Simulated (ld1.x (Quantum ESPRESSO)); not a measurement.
Reading a pseudo-wave (Th (Z = 90))

Columns: radius, all-electron u(r) and pseudo u(r) of the 6d shell (level -3.10 eV) of thorium in the configuration [Xe] 4f14 5d10 6s2 5f0 6p6 6d2 7s2 7p0; Wu–Cohen, scalar-relativistic, TM scheme, ld1.x (Quantum ESPRESSO) 7.5.

| r (bohr) | all-electron | pseudo |
| --- | --- | --- |
| 0.210 | -0.1172 | -0.0020 |
| 0.420 | -0.0177 | -0.0154 |
| 0.630 | 0.2579 | -0.0488 |
| 0.840 | 0.2507 | -0.1060 |
| 1.050 | 0.0759 | -0.1852 |
| 1.260 | -0.1339 | -0.2788 |
| 1.470 | -0.3161 | -0.3760 |
| 1.680 | -0.4517 | -0.4654 |
| 1.890 | -0.5414 | -0.5374 |
| 2.100 | -0.5928 | -0.5870 |
| 2.310 | -0.6152 | -0.6131 |
| 2.520 | -0.6169 | -0.6184 |
| 2.730 | -0.6045 | -0.6076 |
| 2.940 | -0.5829 | -0.5859 |
| 3.150 | -0.5557 | -0.5576 |
| 3.360 | -0.5252 | -0.5261 |
| 3.570 | -0.4930 | -0.4933 |
| 3.780 | -0.4604 | -0.4604 |
| 3.990 | -0.4280 | -0.4280 |
| 4.200 | -0.3963 | -0.3963 |
| 4.410 | -0.3657 | -0.3657 |
| 4.620 | -0.3362 | -0.3362 |
| 4.830 | -0.3081 | -0.3081 |
| 5.040 | -0.2815 | -0.2815 |
| 5.250 | -0.2565 | -0.2565 |
| 5.460 | -0.2331 | -0.2331 |

Q: How many radial nodes do the two functions have?

A: The all-electron 6d function has n − l − 1 = 3 (the table is too coarse to show those close to the nucleus); the pseudo-wave has 0, since the states of the same l below it are removed with the core.

Q: At about which radius was the pseudo-wave matched?

A: 4.20 bohr. The columns agree to 0.0005 from 3.57 bohr on; several derivatives are matched, so the curves merge somewhat inside the radius.

Q: Is the pseudo-wave norm-conserving?

A: Yes: the TM scheme keeps the norm inside the radius equal to the all-electron one, which fixes the energy derivative of the logarithmic derivative at the level.

The calculation behind this took 4.4 s of wall time on one thread (processor not recorded).
